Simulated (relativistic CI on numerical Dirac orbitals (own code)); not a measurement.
**U III: what numerical and physical settings do to a radial Dirac CI calculation**

Reference input:

```
atom U  Z=92  charge=2  electrons=90
nucleus A=238  rms_radius_fm=5.8571
hamiltonian dirac-coulomb  breit=on  qed=on  c_scale=1
orbitals kli  potential=per-configuration
slater_scale 1
correlation none
mixing on
grid step=0.0125 r_max=107.9
scf mixing=0.4 start=green max_iterations=150 tolerance=2e-08 node_fill=0.05
configurations
  [Rn] 5f4
  [Rn] 5f2 7s2
  [Rn] 5f2 7s 7p
end
```

Computed lowest total energy -27987.66419 Ha, first excitation 2399.3 cm⁻¹, 39 SCF steps. Runs with settings changed; * marks those that are bad on purpose:

```tsv
Changed	Outcome	Lowest level	ΔE (Ha)	First excitation (cm⁻¹)	SCF steps	Message
iteration limit 30	converged	5f4 5I_4	0	2399.3	39	
QED terms off	converged	5f4 5I_4	-26.4	2387.1	39	
SCF tolerance 0.01 *	converged	5f4 5I_4	0.00208	2435.8	19	
Slater scale 0 *	converged	5f4 3H_4	0.0949	16.0	39
```

With so few configurations and no correlation, terms lie too far apart (by 10 to 50 % near neutrality), their order can be wrong, and levels of other configurations are missing.
